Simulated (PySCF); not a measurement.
# ECD: `C1[C@@H](C(C)=O)[C@@H](C)[NH2+]1`, [C$_{6}$H$_{12}$NO]+, charge +1

Geometry (Å), atoms numbered from 1 in this order:
```xyz
20

C     2.364   -1.050   -0.200
C     1.174   -0.333    0.314
O     0.788   -0.348    1.460
C     0.370    0.489   -0.703
C    -0.045    1.814   -0.037
N    -1.239    1.114    0.507
C    -1.135    0.118   -0.617
C    -1.582   -1.283   -0.288
H     2.071   -1.726   -1.002
H     2.847   -1.610    0.597
H     3.071   -0.336   -0.622
H     0.825    0.526   -1.688
H    -0.325    2.589   -0.750
H     0.621    2.218    0.724
H    -0.924    0.620    1.368
H    -2.110    1.627    0.665
H    -1.675    0.504   -1.486
H    -1.356   -1.940   -1.125
H    -1.087   -1.674    0.597
H    -2.657   -1.308   -0.127
```

Total charge +1.

Method: PySCF 2.14.0, TDDFT CAM-B3LYP/def2-SVPD circular dichroism and optical rotation, one conformer, gas phase. Geometry: GFN2-xTB.

The molecule is flexible and this is one conformer; a measurement averages over conformers.

Task: Assign R or S to each stereocentre.

Result: C4 R, C7 R.

Task: Which excitations and rotatory strengths does the calculation give?

Result: Rotatory strengths R in 10⁻⁴⁰ esu² cm², velocity form and length form (origin at the centre of mass); f in length form.
```csv
state,E (eV),λ (nm),f,R (velocity),R (length),main
1,4.54,273,2e-05,+0.6,+0.8,HOMO→LUMO 0.97
2,7.62,163,0.009,-5.9,-5.8,HOMO→LUMO+1 0.87
3,8.14,152,0.006,+13.1,+13.2,"HOMO−3→LUMO 0.69, HOMO−2→LUMO 0.12"
4,8.16,152,0.004,+1.8,+1.8,HOMO→LUMO+2 0.80
5,8.22,151,0.015,-18.3,-18.2,"HOMO→LUMO+3 0.39, HOMO→LUMO+4 0.38"
6,8.36,148,0.019,-15.4,-15.2,"HOMO−1→LUMO 0.57, HOMO→LUMO+3 0.18"
7,8.37,148,0.055,+6.1,+5.3,"HOMO→LUMO+4 0.36, HOMO−1→LUMO 0.27"
8,8.74,142,0.160,-35.5,-36.1,"HOMO−2→LUMO 0.76, HOMO−3→LUMO 0.10"
9,8.86,140,0.016,+31.9,+32.3,"HOMO−6→LUMO 0.34, HOMO−5→LUMO 0.32"
10,9.41,132,0.001,-1.1,-0.9,HOMO→LUMO+5 0.68
11,9.46,131,0.023,-22.1,-22.5,"HOMO−1→LUMO+1 0.74, HOMO−2→LUMO+1 0.13"
12,9.49,131,0.011,+12.0,+12.2,"HOMO−4→LUMO 0.56, HOMO−5→LUMO 0.13"
13,9.63,129,0.005,-7.5,-8.2,"HOMO→LUMO+6 0.52, HOMO→LUMO+7 0.17"
14,9.81,126,0.003,+8.5,+8.7,"HOMO−5→LUMO 0.36, HOMO−6→LUMO 0.22"
15,9.83,126,0.009,+2.0,+1.9,"HOMO→LUMO+8 0.60, HOMO→LUMO+6 0.13"
16,9.94,125,0.002,+0.1,+0.1,"HOMO−8→LUMO 0.25, HOMO−6→LUMO 0.19"
```

Among the states computed, the strongest CD band (largest |R|) is state 8. The largest dissymmetry factor in size, g = 4R/(D+G), with D and G the electric and magnetic dipole strengths, is +0.16 for state 1 (velocity form, f = 2e-05), among bands with |R| over 0.5. The mirror image has the same energies and oscillator strengths and all R with the opposite sign.

The PySCF run behind this (20 atoms in its input) needed 2.7 min of wall time on one thread of Arm Neoverse V2, with a peak memory of 1.2 GiB. The host was shared with other jobs.
